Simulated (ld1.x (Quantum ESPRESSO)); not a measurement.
# Logarithmic derivatives: Po, TM

| Property | Result |
| --- | --- |
| Element | Po (Z = 84) |
| Generator | ld1.x (Quantum ESPRESSO) 7.5 |
| Type | norm-conserving Troullier–Martins (Kleinman–Bylander form) |
| Functional | PBE |
| Relativity | scalar-relativistic |
| Frozen core | [Xe] 4f14 |
| Valence charge | 16 |
| Reference configuration | 5d10 6s1.5 6p4.5 |
| Partial waves | 6s (bound): rc 1.65 bohr; 6p (bound): rc 2.15 bohr; 5d (bound): rc 1.75 bohr; 5f channel at -0.1 Ry: rc 2.25 bohr |
| Local potential | all-electron potential smoothed inside 1.95 bohr (lloc = -2) |
| Core correction | a·sin(br)/r model core inside 0.85 bohr |

The phase is arctan(r·u′/u) with u = r·R(r), unwrapped; energies in Ry, scanned from -5 to 5 Ry. A pole is an energy at which the radial function vanishes at the test radius. The pseudo phase is shifted by a multiple of π to meet the all-electron one at the reference energy, and phase errors are pseudo minus all-electron; the curves can meet again beyond the range given. Levels narrower than the energy grid can be missing from the lists of poles.

```tsv
channel	radius (bohr)	reference energy (Ry)	poles, all-electron	poles, pseudo	unbroken range about the reference energy with phases within 0.05 rad	phase error 1 Ry above the reference energy (rad)
s	2.46	-1.28	0.07	0.01, 2.86	below 1.2	-0.006
p	2.46	-0.44	2.07	1.75	below 2.2	-0.011
d	2.46	-2.50	-2.38	-2.38	below 0.6	+0.003
f	2.46	-0.10	2.71	2.83	below 3.8	+0.008
```

Phases in the d channel:

| E (Ry) | all-electron | pseudo |
| --- | --- | --- |
| -5.00 | 1.377 | 1.377 |
| -4.74 | 1.370 | 1.370 |
| -4.48 | 1.362 | 1.362 |
| -4.22 | 1.352 | 1.353 |
| -3.96 | 1.341 | 1.341 |
| -3.70 | 1.325 | 1.326 |
| -3.44 | 1.304 | 1.305 |
| -3.18 | 1.269 | 1.270 |
| -2.92 | 1.187 | 1.189 |
| -2.66 | 0.615 | 0.620 |
| -2.40 | -1.544 | -1.544 |
| -2.14 | -1.701 | -1.700 |
| -1.88 | -1.755 | -1.753 |
| -1.62 | -1.789 | -1.786 |
| -1.36 | -1.817 | -1.813 |
| -1.10 | -1.844 | -1.839 |
| -0.84 | -1.872 | -1.866 |
| -0.58 | -1.904 | -1.896 |
| -0.32 | -1.943 | -1.931 |
| -0.06 | -1.990 | -1.975 |
| 0.20 | -2.053 | -2.029 |
| 0.46 | -2.138 | -2.102 |
| 0.72 | -2.262 | -2.203 |
| 0.98 | -2.451 | -2.351 |
| 1.24 | -2.749 | -2.576 |
| 1.50 | -3.176 | -2.915 |
| 1.76 | -3.627 | -3.344 |
| 2.02 | -3.965 | -3.740 |
| 2.28 | -4.181 | -4.020 |
| 2.54 | -4.320 | -4.204 |
| 2.80 | -4.415 | -4.326 |
| 3.06 | -4.482 | -4.411 |
| 3.32 | -4.533 | -4.473 |
| 3.58 | -4.573 | -4.521 |
| 3.84 | -4.605 | -4.559 |
| 4.10 | -4.632 | -4.589 |
| 4.36 | -4.655 | -4.615 |
| 4.62 | -4.676 | -4.637 |
| 4.88 | -4.694 | -4.656 |

Time and hardware: the calculation behind this took 1.8 s of wall time on one thread (processor not recorded).
